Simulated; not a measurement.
W, 74 electrons, occupied as [Xe] 4f14 5d4 6s2 (the NIST ground configuration). Method: scalar-relativistic Kohn-Sham, PBE, spin-unpolarised, spherical densities, point nucleus; computed with a radial shooting solver on a logarithmic mesh with Libxc functionals.

X-ray form factor f0, the Fourier transform of the density (f0(0) = 74):

sin(theta)/lambda (1/angstrom)  f0 (electrons)
0.05                                    72.784
0.1                                     69.783
0.15                                    66.119
0.2                                     62.423
0.25                                    58.863
0.3                                     55.456
0.4                                     49.152
0.5                                     43.635
0.6                                     38.898
0.8                                     31.289
1                                       25.568
1.25                                    20.588
1.5                                     17.449
2                                       13.807

Timing: the run behind this took 0.16 s of wall time on one thread of Arm Neoverse V2. The host was shared with other jobs.
